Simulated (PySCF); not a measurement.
CH3F2GaO, SMILES [F][Ga]([O]C)[F]. Atoms are numbered in the order given.

```xyz
8

Ga     0.0197    -0.3685     0.0000
F      0.9490    -1.8322     0.0000
F     -1.7178    -0.5016     0.0000
O      0.7918     1.2051     0.0000
C      0.0600     2.4182     0.0000
H      0.3240     3.0092    -0.8931
H      0.3240     3.0092     0.8931
H     -1.0331     2.2605     0.0000
```
Charge 0, spin multiplicity 1.

Geometry optimised at ωB97X-D3(BJ)/def2-SVP. One conformer was computed; it need not be the lowest.

Level of theory: PBE/def2-TZVP (PySCF).

ESP charges are fitted to the potential on shells at 1.4 to 2.0 van der Waals radii. Atomic charges (e):

```csv
atom,ESP fit,IAO,Löwdin,Mulliken,meta-Löwdin
Ga1,1.10,?,0.12,0.74,1.21
F2,-0.40,?,-0.06,-0.30,-0.45
F3,-0.40,?,-0.08,-0.32,-0.46
O4,-0.47,?,0.05,-0.28,-0.52
C5,-0.07,-0.21,-0.36,-0.21,-0.13
H6,0.09,0.15,0.11,0.13,0.12
H7,0.09,0.15,0.11,0.13,0.12
H8,0.05,0.14,0.11,0.13,0.11
```

Q: What belongs in the gaps? (Estimate from the structure and the level; the computed values follow.)

A: 
- Ga1, IAO: 1.31
- F2, IAO: -0.48
- F3, IAO: -0.49
- O4, IAO: -0.56
